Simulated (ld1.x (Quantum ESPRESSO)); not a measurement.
# polonium (Po), TM: configuration errors across variants

```json
{"Element": "polonium (Po)", "Generator": "ld1.x (Quantum ESPRESSO) 7.5", "Type": "norm-conserving Troullier–Martins (Kleinman–Bylander form)", "Functional": "PBE", "Relativity": "scalar-relativistic", "Frozen core": "[Xe] 4f14", "Valence charge": "16", "Reference configuration": "5d10 6s1 6p5", "Partial waves": "6s (bound): rc 1.55 bohr; 6p (bound): rc 2.00 bohr; 5d (bound): rc 1.05 bohr", "Local potential": "all-electron potential smoothed inside 1.90 bohr (lloc = -1)", "Core correction": "a·sin(br)/r model core, default radius (core density twice the valence density)"}
```

All-electron excitation energies from the reference (eV): (1) 5d10 6s2 6p4 -11.456; (2) 5d10 6s2 6p3 -2.247; (3) 5d10 6s2 6p2 14.748; (4) 5d10 6s1 6p4 9.908; (5) 5d10 6s2 6p1 40.257; (6) 5d9 6s2 6p5 17.896; (7) 5d10 6s2 6p3.5 -7.770.

The default core radius of the base comes out at 0.81 bohr.

Tests that are not counted but printed errors over 1 eV. “wave 6s (bound): rc 1.55 bohr becomes 6s (bound): rc 1.68 bohr”: 5d9 6s2 6p5 (solver errors, printed error -2214 eV).

4 further variants failed, have other tests or another functional or relativity, and are left out.

A true bound ghost makes a file unfit for plane-wave use even where its test errors are small: the radial tests pick states by their node count and pass the ghost by. Where a test does run into it, the solver fails or the error is huge.

Errors AE − PS in meV (a dash: test not solved or not reliable):

| change | (1) | (2) | (3) | (4) | (5) | (6) | (7) | bound ghosts |
| --- | --- | --- | --- | --- | --- | --- | --- | --- |
| base | -5.5 | -14 | -20 | +1.3 | -37 | -188 | -10 | s |
| wave 6p (bound): rc 2.00 bohr becomes 6p (bound): rc 2.18 bohr | -8.1 | -17 | -24 | +0.6 | -44 | -206 | -13 | s |
| core correction a·sin(br)/r model core inside 1.00 bohr | -5.4 | -14 | -20 | +1.3 | -37 | -187 | -10 | s |
| wave 5d (bound): rc 1.05 bohr becomes 5d (bound): rc 1.02 bohr | -5.5 | -14 | -20 | +1.3 | -37 | -188 | -10 | s |
| wave 6s (bound): rc 1.55 bohr becomes 6s (bound): rc 1.68 bohr | -1.9 | -11 | -17 | +1.5 | -30 | – | -7.1 | s |
| local potential the s channel | -2.6 | -13 | -25 | -2.4 | -42 | -172 | -7.3 | none |
| local potential all-electron potential smoothed inside 1.14 bohr (lloc = -1) | -0.5 | -11 | -23 | -1.3 | -36 | -105 | -5.8 | s, p |
| wave 5d (bound): rc 1.05 bohr becomes 5d (bound): rc 1.50 bohr | -5.4 | -14 | -20 | +1.3 | -37 | -194 | -10 | s |

**Question.** Give the same row for: all radii but the core radius scaled by about 1.15 (s 1.78, p 2.30, d 1.22 bohr); local potential all-electron potential smoothed inside 2.20 bohr (lloc = -1).

**Answer.** -1.9, -13, -22, -0.7, -34, -173, -7.4; bound ghosts: none.

Time and hardware: 9 timed runs behind this needed 1.7 to 2.5 s of wall time each (median 1.7 s), on one thread (processor not recorded).
